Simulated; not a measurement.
Reactions of C$_{2}$H$_{3}$BrF$_{2}$ (`FC(F)CBr`).

Calculated with an electronic-structure code (gas phase, PBE0-D4/def2-TZVP geometries, no zero-point term in ΔE). CCSD(T)/CBS adds triple-zeta CCSD(T) − MP2 to the extrapolated MP2 energy (def2 sets, frozen cores). This one scheme is used for every species. For Br outer-core shells are correlated without core-valence functions, which leaves a few kJ/mol of doubt a bond. Scalar relativity is left out up to krypton. Each species was taken in one conformer, which may not be the lowest.

Task: Order these by ΔE at CCSD(T)/CBS, lowest first. (Best estimate.)
A. `FC(F)CBr` + `OCF` → `FCOCC(F)F` + HBr
B. `FC(F)CBr` + SiH₄ → `FC([SiH3])CBr` + H–F
C. `FC(F)CBr` + HCl → `FC(Cl)CBr` + H–F
D. `FC(F)CBr` → `FCBr` + `[CH]F`
E. `FC(F)CBr` + HBr → `BrCBr` + `FCF`

Result: B (-26.0 kJ/mol), C (+5.3 kJ/mol), A (+22.0 kJ/mol), E (+47.8 kJ/mol), D (+418.6 kJ/mol).

Largest T1 diagnostic: 0.018, for `[CH]F`.

Wall-clock times of runs on species here: PBE0-D4/def2-TZVP vibrational analysis (10 runs), 1.2 to 54 s each. They ran on 2 to 4 threads of various AMD EPYC, Arm Neoverse and Intel Xeon processors (where recorded). Some shared hosts; development build.
